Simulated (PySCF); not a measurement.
These 4 structures share the formula C5H11NO. Method: PySCF 2.14.0, PBE0-D3(BJ)/def2-TZVP geometry optimisation, gas phase. Energies are electronic, without zero-point or thermal terms, for one conformer each. No frequencies were run at this level. Point groups hold within 0.08 Å.

Problem. Order them by energy at this level, lowest first, and give relative energies in kJ/mol.
A. `[CH3:1][CH2:2][CH2:3][CH2:4][C:5]([NH2:6])=[O:7]` with C1–C2–C3–C4 180°, C2–C3–C4–C5 180°, C3–C4–C5–N6 172°, C4–C5–N6–H -1° and 179°
B. `[CH3:1][C:2]([CH3:3])([CH3:4])[NH:5][CH:6]=[O:7]` with C2–N5–C6–O7 -1° (N-tert-butylformamide)
C. `[CH3:1][N:2]1[CH2:3][CH2:4][O:5][CH2:6][CH2:7]1` with C1–N2–C3–C4 179°, N2–C3–C4–O5 57°, C3–C4–O5–C6 -58°, C4–O5–C6–C7 58°
D. `[CH3:1][CH2:2][CH2:3][NH:4][C:5]([CH3:6])=[O:7]` with C1–C2–C3–N4 64°, C2–C3–N4–C5 -109°, C3–N4–C5–C6 178°

Solution. A (0.0), D (13.0), B (25.0), C (137.2).

As drawn, the lowest has a C=O bond, an N–H bond and a C(=O)–N unit, which the highest lacks.

| SMILES | E (Eh) | E rel (kJ/mol) | dipole (D) | point group | A, B, C (MHz) |
| --- | --- | --- | --- | --- | --- |
| CCCCC(N)=O | -326.91151 | 0.0 | 3.68 | – | 7834, 1066, 961.7 |
| CCCNC(C)=O | -326.90655 | 13.0 | 3.72 | C1 | 4663, 1506, 1444 |
| CC(C)(C)NC=O | -326.90198 | 25.0 | 3.81 | Cs | 4130, 1940, 1854 |
| CN1CCOCC1 | -326.85923 | 137.2 | 1.26 | Cs | 4889, 2369, 1738 |

Problem. How do the relative energies change in single points at B97-2/pcSseg-2 (no added dispersion term) on the same geometries?

Solution. 
```tsv
SMILES	PBE0-D3(BJ)/def2-TZVP (kJ/mol)	B97-2/pcSseg-2 (kJ/mol)	shift
CCCCC(N)=O	0.0	0.0	0.0
CCCNC(C)=O	13.0	15.7	+2.7
CC(C)(C)NC=O	25.0	35.1	+10.1
CN1CCOCC1	137.2	156.1	+18.9
```

Each column counts from its own lowest isomer. The order is unchanged; the largest shift is 18.9 kJ/mol.

Wall time of the runs with 18 atoms in the input: B97-2/pcSseg-2 NMR shielding (4 runs), 2.7 to 4.3 min each; PBE0-D3(BJ)/def2-TZVP geometry optimisation (4 runs), 14 to 21 min each. They ran on 2 threads of Intel Xeon at 2.5 GHz. Each time covers all that its run computed. The hosts were shared with other jobs.
